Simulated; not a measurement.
A nudged elastic band was laid between two geometries of CH7BN2 + H2S (14 atoms, charge 0, multiplicity 1).

These are results of RKS PBE/def2-SVP, not measurements.

* movable images: 9
* climbing image: yes
* spring: 5.0 eV/Å²
* optimiser: quadratic models (default)
* start path: through a guess of the saddle point
* force threshold: 0.03 eV/Å
* iteration limit: 60
* end points: relaxed

Initial state:

```xyz
14
Properties=species:S:1:pos:R:3
B 0.030 -0.169 0.063
N 0.057 -0.226 1.497
H -0.764 -0.424 2.070
H 0.931 -0.337 2.008
C 1.397 -0.113 -0.749
H 1.780 -1.140 -0.936
H 1.289 0.375 -1.740
H 2.193 0.429 -0.198
N -1.219 -0.130 -0.624
H -2.127 -0.243 -0.172
H -1.276 -0.110 -1.640
S -1.380 3.032 1.350
H -1.673 2.398 0.180
H -0.591 1.969 1.703
```

Final state:

```xyz
14
Properties=species:S:1:pos:R:3
B -0.428 0.662 -0.810
N 0.595 -0.021 2.669
H -0.077 -0.417 3.343
H 1.311 0.435 3.253
C 1.027 0.049 -0.799
H 1.138 -0.809 -1.495
H 1.803 0.799 -1.054
H 1.247 -0.307 0.233
N -1.518 0.013 -1.423
H -1.405 -0.879 -1.906
H -2.478 0.359 -1.429
S -0.652 2.276 0.070
H -2.005 2.391 -0.060
H 0.089 0.760 2.219
```

(1) What changes between the two ends?

(2) Give the energies along the band, and the barrier.

(3) What is the geometry of the highest image?

Answers

(1) Bonds broken: B1–N2, S12–H14. Bonds formed: B1–S12, N2–H14. CH7BN2 + H2S becomes CH6BNS + H3N.

(2) The run converged. The highest image is number 3 of 0 to 10, 0.85 eV above the first end and 0.56 eV above the last; the last end lies 0.29 eV above the first. The profile has 2 maxima (images 3, 6) with wells between them (image 5): this band takes more than one step, which may be the mechanism or a detour left from its start path. A vibrational analysis at the climbing image gives one clearly imaginary mode, 620i cm⁻¹: a first-order saddle point. The orbitals stay closed-shell, which can raise the energy where a bond breaks towards radicals; this wasn't checked here.

```tsv
image	path coordinate (Å)	energy (eV)	B1–N2 (Å)	S12–H14 (Å)	B1–S12 (Å)
0	0.00	0.00	1.43	1.37	3.73
1	1.33	0.00	1.43	1.37	3.68
2	2.66	0.00	1.44	1.38	3.63
3	3.99	0.85	1.57	1.78	2.59
4	5.12	0.63	1.68	2.34	2.01
5	6.24	0.37	1.70	2.65	1.94
6	7.36	0.40	1.88	2.64	1.93
7	8.49	0.40	2.74	2.70	1.86
8	9.61	0.33	3.24	2.69	1.85
9	10.73	0.30	3.46	2.71	1.85
10	11.86	0.29	3.69	2.73	1.85
```

(3) 
```xyz
14
Properties=species:S:1:pos:R:3
B -0.122 0.136 0.027
N -0.125 0.028 1.592
H -0.927 -0.463 2.009
H 0.747 -0.337 1.997
C 1.298 0.140 -0.675
H 1.716 -0.893 -0.707
H 1.236 0.501 -1.721
H 2.034 0.785 -0.154
N -1.285 -0.389 -0.614
H -2.205 -0.357 -0.172
H -1.364 -0.291 -1.628
S -0.385 2.648 0.591
H -1.746 2.574 0.617
H -0.223 1.227 1.651
```

Run time: 3 min on 4 threads of Intel(R) Xeon(R) 6975P-C (Granite Rapids), with other jobs on the host, peak memory 0.19 GiB.
